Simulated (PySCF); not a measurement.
C₃H₂F₆O.
SMILES with atom numbers: `[OH:1][CH:2]([C:3]([F:4])([F:5])[F:6])[C:7]([F:8])([F:9])[F:10]` (hydrogens: H11 on O1; H12 on C2)

The same species was optimised twice, with GFN2-xTB and with PBE0-D3(BJ)/def2-SVP (PySCF), and the same property calculations (PySCF, gas phase) were run on both structures.

```
     coordinate  GFN2-xTB  PBE0-D3(BJ)/def2-SVP  change
      C2–C3 (Å)     1.546                 1.531  -0.015
      C2–C7 (Å)     1.541                 1.528  -0.013
      C3–F4 (Å)     1.333                 1.327  -0.006
      C7–F8 (Å)     1.337                 1.333  -0.004
     C7–F10 (Å)     1.332                 1.329  -0.003
      O1–C2 (Å)     1.386                 1.384  -0.002
      C3–F6 (Å)     1.327                 1.325  -0.002
      C7–F9 (Å)     1.325                 1.324  -0.001
      C3–F5 (Å)     1.344                 1.343  -0.001
   C3–C2–C7 (°)     110.9                 113.5    +2.6
  F8–C7–F10 (°)     107.0                 108.1    +1.1
   O1–C2–C3 (°)     111.9                 110.8    -1.1
   C2–C3–F5 (°)     108.7                 107.8    -0.9
   C2–C3–F6 (°)     113.8                 112.9    -0.9
   F4–C3–F5 (°)     106.9                 107.8    +0.9
   C2–C7–F8 (°)     111.1                 110.3    -0.8
   F8–C7–F9 (°)     107.7                 108.4    +0.7
O1–C2–C3–F4 (°)      -166                  -169      -3
O1–C2–C7–F8 (°)      -175                  -176      -1
```

Rotational constants: A = 2112, B = 1062, C = 935.9 MHz (GFN2-xTB) against A = 2126, B = 1064, C = 941.2 MHz (PBE0-D3(BJ)/def2-SVP). Point groups within 0.08 Å: C1 and C1.

On the GFN2-xTB structure: HOMO (eV) -9.47 [PBE0/pcSseg-1]; LUMO (eV) 0.66 [PBE0/pcSseg-1]; dipole (D) 2.58 [PBE0/pcSseg-1]; GIAO shielding of O1 (ppm) 308.6 [PBE0/pcSseg-1]; GIAO shielding of C2 (ppm) 109.8 [PBE0/pcSseg-1]; GIAO shielding of C3/C7 (mean) (ppm) 56.3 [PBE0/pcSseg-1]; GIAO shielding of F4 (×6) (mean) (ppm) 261.7 [PBE0/pcSseg-1].

Question: What do these properties become on the PBE0-D3(BJ)/def2-SVP structure?

Answer: 
| property | level | on GFN2-xTB | on PBE0-D3(BJ)/def2-SVP | change |
| --- | --- | --- | --- | --- |
| HOMO (eV) | PBE0/pcSseg-1 | -9.47 | -9.42 | +0.05 |
| LUMO (eV) | PBE0/pcSseg-1 | 0.66 | 0.76 | +0.10 |
| dipole (D) | PBE0/pcSseg-1 | 2.58 | 2.46 | -0.12 |
| energy, GFN2-xTB geometry as zero (kcal/mol) | PBE0/pcSseg-1 | 0.0 | -0.6 | -0.6 |
| GIAO shielding of O1 (ppm) | PBE0/pcSseg-1 | 308.6 | 309.7 | +1.1 |
| GIAO shielding of C2 (ppm) | PBE0/pcSseg-1 | 109.8 | 111.5 | +1.7 |
| GIAO shielding of C3/C7 (mean) (ppm) | PBE0/pcSseg-1 | 56.3 | 57.4 | +1.1 |
| GIAO shielding of F4 (×6) (mean) (ppm) | PBE0/pcSseg-1 | 261.7 | 265.3 | +3.6 |

The heavy atoms differ by 0.056 Å rms after alignment. Among bonds between heavy atoms C2–C3 changes most (-0.015 Å). Changes are differences of the printed values. Neither structure is proved a minimum here.

Conformer computed: `[OH:1][CH:2]([C:3]([F:4])([F:5])[F:6])[C:7]([F:8])([F:9])[F:10]`: O1–C2–C3–F4 -169°, O1–C2–C7–F8 -176°, H–O1–C2–C3 58°.

Wall time of the runs with 12 atoms in the input: PBE0/pcSseg-1 NMR shielding (2 runs), 21 to 24 s each; PBE0-D3(BJ)/def2-SVP geometry optimisation, 98 s. They ran on one thread (processor not recorded). Each time covers all that its run computed.
